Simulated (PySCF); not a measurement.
C3H11ClSi2, SMILES [SiH2](C)[Si@@H](Cl)CC. Heavy atoms are numbered as in [CH3:1][CH2:2][Si@H:3]([Cl:4])[SiH2:5][CH3:6]. Hydrogens are named by the atom that carries them.

The structure is a stationary point at B3LYP-D3(BJ)/def2-SVP. The structure was generated by enumeration; whether it is a known compound was not checked. Other conformers were not sampled.

The numbers are results of PBE/def2-TZVP run with PySCF, not measurements.

ESP charges are fitted to the potential on shells at 1.4 to 2.0 van der Waals radii. Atomic charges (e), one atom of each kind:

```json
[
 {"atom": "C1 (CH3)", "meta-Löwdin": "-0.34", "IAO": "-0.42", "ESP fit": "-0.28", "Löwdin": "-0.34", "Mulliken": "-0.37"},
 {"atom": "C2 (CH2)", "meta-Löwdin": "-0.43", "IAO": "-0.54", "ESP fit": "(withheld)", "Löwdin": "-0.42", "Mulliken": "-0.27"},
 {"atom": "Si3 (SiH)", "meta-Löwdin": "0.55", "IAO": "0.64", "ESP fit": "(withheld)", "Löwdin": "-0.08", "Mulliken": "0.30"},
 {"atom": "Cl4", "meta-Löwdin": "-0.31", "IAO": "-0.33", "ESP fit": "(withheld)", "Löwdin": "0.18", "Mulliken": "-0.25"},
 {"atom": "Si5 (SiH2)", "meta-Löwdin": "0.33", "IAO": "0.43", "ESP fit": "0.50", "Löwdin": "0.14", "Mulliken": "0.09"},
 {"atom": "C6 (CH3)", "meta-Löwdin": "-0.57", "IAO": "-0.70", "ESP fit": "-0.80", "Löwdin": "-0.48", "Mulliken": "-0.47"},
 {"atom": "H on C1", "meta-Löwdin": "0.11", "IAO": "0.14", "ESP fit": "0.07", "Löwdin": "0.12", "Mulliken": "0.13"},
 {"atom": "H on C2", "meta-Löwdin": "0.13", "IAO": "0.16", "ESP fit": "0.07", "Löwdin": "0.15", "Mulliken": "0.12"},
 {"atom": "H on Si3", "meta-Löwdin": "-0.09", "IAO": "-0.11", "ESP fit": "-0.02", "Löwdin": "-0.02", "Mulliken": "-0.02"},
 {"atom": "H on Si5", "meta-Löwdin": "-0.08", "IAO": "-0.10", "ESP fit": "(withheld)", "Löwdin": "-0.02", "Mulliken": "-0.02"},
 {"atom": "H on C6", "meta-Löwdin": "0.13", "IAO": "0.16", "ESP fit": "(withheld)", "Löwdin": "0.13", "Mulliken": "0.14"}
]
```

Problem. Complete the blanks. (Estimate from the structure and the level; the computed values follow.)

Solution. 
- C2 (CH2), ESP fit: -0.09
- Si3 (SiH), ESP fit: 0.05
- Cl4, ESP fit: -0.18
- H on Si5, ESP fit: -0.11
- H on C6, ESP fit: 0.21

Computed Mayer and Wiberg (Löwdin basis) orders of the bonds:
```
bond     Mayer  Wiberg
-------  -----  ------
C1–C2     0.98    1.32
C2–Si3    1.00    1.16
Si3–Cl4   1.10    1.72
Si3–Si5   0.94    1.06
Si5–C6    1.02    1.26
```
